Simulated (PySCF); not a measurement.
**What settings do to a single point of [ThO]2+**

The sound run of [ThO]2+ (singlet) uses PySCF 2.14.0, RKS BP86, Th Stuttgart RSC 1997 with ECP60, O def2-SVP; non-relativistic Hamiltonian with scalar-relativistic core potentials where named; density fitting; no spin-orbit coupling, grid (50, 194), threshold 1e-8 Eh and 55 cycles, at the relaxed geometry:

```xyz
2

Th    0.0000    0.0000   -0.0940
O     0.0000    0.0000    1.6834
```

There Th1 has a Mulliken charge of 2.16 e and the dipole about the centre of mass is 5.24 D. Each run below changes one thing and starts from free metal ions and neutral atoms unless it says otherwise; with 55 cycles, smearing, a level shift and second-order steps follow where DIIS fails, and their cycles count. Energy shifts count from the sound run. On f atoms grids over 110 angular points are at least (60, 302).

```json
{"change": "spin (2S) set to 3, limit 77 cycles", "outcome": "refused", "cycles": "–", "energy shift (eV)": "–", "largest force component (eV/Å)": "–", "charge on Th1 (e)": "–", "dipole about the centre of mass (D)": "–"}
{"change": "all coordinates × 0.94", "outcome": "converged", "cycles": "10", "energy shift (eV)": "0.37", "largest force component (eV/Å)": "7.61", "charge on Th1 (e)": "2.13", "dipole about the centre of mass (D)": "4.55"}
{"change": "grid (40, 110)", "outcome": "converged", "cycles": "10", "energy shift (eV)": "0.0408", "largest force component (eV/Å)": "0.05", "charge on Th1 (e)": "2.16", "dipole about the centre of mass (D)": "5.24"}
{"change": "charge changed by +4, spin kept, limit 83 cycles", "outcome": "not converged", "cycles": "83", "energy shift (eV)": "–", "largest force component (eV/Å)": "–", "charge on Th1 (e)": "–", "dipole about the centre of mass (D)": "–"}
```

(1) How does the run with this change end: threshold 0.001?

Forces carry noise of the integration grid, about 0.01 to 0.03 eV/Å.

Answers

(1) outcome converged, cycles 7, energy shift (eV) 0.0069, largest force component (eV/Å) 0.20, charge on Th1 (e) 2.19, dipole about the centre of mass (D) 5.38.

Timing: 6 of the runs behind this (PySCF; inputs of 2 atoms; 1 unconverged or failed) lasted 3.6 to 15 s of wall time each (median 5.7 s), on 2 threads of Arm Neoverse V2. The hosts were shared with other jobs, which can slow a run.
